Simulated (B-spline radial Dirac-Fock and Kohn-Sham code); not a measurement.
# Scattering functions of Md²⁶⁺

System: the Md²⁶⁺ ion, [Xe] 4f14 5d7.

The run's input, task.json:

```json
{"items": [{
  "Z": 101,
  "q": 26,
  "cfg": [[1, 0, 2], [2, 0, 2], [2, 1, 6], [3, 0, 2], [3, 1, 6], [3, 2, 10], [4, 0, 2], [4, 1, 6], [4, 2, 10], [4, 3, 14], [5, 0, 2], [5, 1, 6], [5, 2, 7]],
  "A": 258,
  "rrms": 5.8921,
  "do": ["scatter"],
  "s": [0.0, 0.05, 0.1, 0.15, 0.2, 0.25, 0.3, 0.35, 0.4, 0.45, 0.5, 0.6, 0.7, 0.8, 0.9, 1.0, 1.1, 1.2, 1.4, 1.6, 1.8, 2.0, 2.5, 3.0, 3.5, 4.0, 5.0, 6.0],
  "pz": [0, 0.1, 0.2, 0.3, 0.4, 0.5, 0.6, 0.8, 1.0, 1.2, 1.4, 1.6, 1.8, 2.0, 2.5, 3.0, 4.0, 5.0, 7.0, 10.0, 15.0, 20.0, 30.0, 40.0, 60.0, 100.0],
  "hv_scatter": [1000, 2000, 8047.8, 10000, 17479.3, 20000, 30000, 1000000]
}]}
```

Launch: `python xray_run.py task.json out`

Level of theory: Dirac-Fock orbitals of the configuration average with a finite nucleus; a radial finite-basis atomic code. f₀ is the Fourier transform of the spherical electron density, S the Waller-Hartree incoherent function, and s = sin θ/λ.

```
s (Å⁻¹)      f₀       S
      0  75.000   0.000
   0.05  74.816   0.151
    0.1  74.270   0.594
   0.15  73.376   1.306
    0.2  72.161   2.250
   0.25  70.657   3.382
    0.3  68.903   4.653
   0.35  66.944   6.018
    0.4  64.825   7.438
   0.45  62.592   8.880
    0.5  60.291  10.323
    0.6  55.642  13.157
    0.7  51.147  15.893
    0.8  46.985  18.530
    0.9  43.242  21.067
      1  39.932  23.486
    1.1  37.021  25.762
    1.2  34.448  27.875
    1.4  30.068  31.603
    1.6  26.404  34.779
    1.8  23.280  37.585
      2  20.652  40.155
    2.5  16.116  45.883
      3  13.631  50.744
    3.5  11.948  54.657
      4  10.428  57.663
      5   7.738  61.843
      6   5.993  64.705
```

f₀ starts at the number of electrons, 75, and has fallen to half at s ≈ 1.08 Å⁻¹. The sum of ⟨r²⟩ over the electrons is 10.01 bohr².

Values without a named source are computed, but for edge energies of neutral atoms, which are taken from tables.
